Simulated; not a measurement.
**Loss of C2H2: C2H2ClIn → InCl + C2H2**

Species: C2H2ClIn `C#[C][InH][Cl]`, singlet; InCl, singlet; C2H2 (acetylene) `C#C`, singlet. 

Shapes, held fixed at every level: PBE0-D4/def2-TZVP. Programs: an electronic-structure code. The zero-point and thermal change to 298 K, harmonic and unscaled (PBE0-D4/def2-TZVP), is +7.3 kJ/mol.

```csv
level,kind,ΔH(298 K) (kJ/mol),less CCSD(T)/def2-TZVPP,core time (sum over the molecules)
HF/def2-SVP,Hartree–Fock,-64.0,-20.4,–
SPW92/def2-TZVPP,LDA,-37.7,+5.9,5.5 s
r2SCAN-D4/def2-TZVPP,meta-GGA,-47.8,-4.2,15 s
BHLYP-D4/def2-TZVPP,global hybrid,-61.0,-17.4,10 s
PBE0-D4/def2-TZVPP,global hybrid,-51.6,-8.0,9.8 s
wB97M-V/def2-TZVPP,range-separated hybrid,-45.6,-2.0,28 s
MP2/def2-SVP,perturbation theory,-33.4,+10.2,–
CCSD(T)/def2-TZVPP,coupled cluster or CI,-43.6,0.0,19 s
```

The highest level, CCSD(T)/def2-TZVPP, gives ΔH(298 K) = -43.6 kJ/mol; the levels span -64.0 to -33.4. The column of differences is taken from that level and isn't an error. No measured value is set beside it here. For atoms past krypton def2 sets carry core potentials with scalar relativity. Correlated rows may include outer-core shells of In, which these sets cover unevenly. Core time is wall time times threads, on shared x86 and Arm servers, and rough.

Time and hardware: 24 timed runs behind this (inputs of 2 to 6 atoms) needed 0.2 s to 1.9 min of wall time each (median 1.9 s), on 2 threads of AMD EPYC 7R13 (where recorded), plus one NVIDIA H100 GPU for one of the runs. Some hosts and some GPUs were shared, so the times are rough. The program was a development build.
